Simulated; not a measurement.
Someone proposes this structure and relaxes it. F3OSi (intended: SMILES [O][Si](F)(F)F), bond Si2-F4 stretched by 0.5 A.

```xyz
5

O      1.6539    -0.1538     0.1568
Si     0.1156     0.0271    -0.0824
F     -0.3522     1.4956    -0.4361
F     -0.9672    -0.5029     1.6269
F     -0.4500    -0.8662    -1.2650
```
Charge 0, spin multiplicity 2.

Task: Does this structure survive relaxation with PBE0/def2-TZVP, unrestricted, and what comes out?

Result: After 14 energy evaluations the energy has fallen by 237.9 kJ/mol and the intended bonds are there. Against the start: Newly counted as bonds: Si2–F4 (2.09 → 1.57 Å). The end point (Cs): minimum.

Final geometry:
```xyz
5

O      1.6119    -0.1933     0.1869
Si    -0.0156     0.0090     0.0065
F     -0.3784     1.4957    -0.3211
F     -0.7919    -0.3857     1.3068
F     -0.4259    -0.9259    -1.1789
```

At the end point <S²> = 0.75. Bonds are judged by distance (1.2 times the sum of covalent radii, 1.32 for bridging hydrogen, 1.5 where pieces are held stiffly; atoms across a flat four-ring of two O, N, S or halogen bridges, and doubly bridged s-block atoms, are not joined).
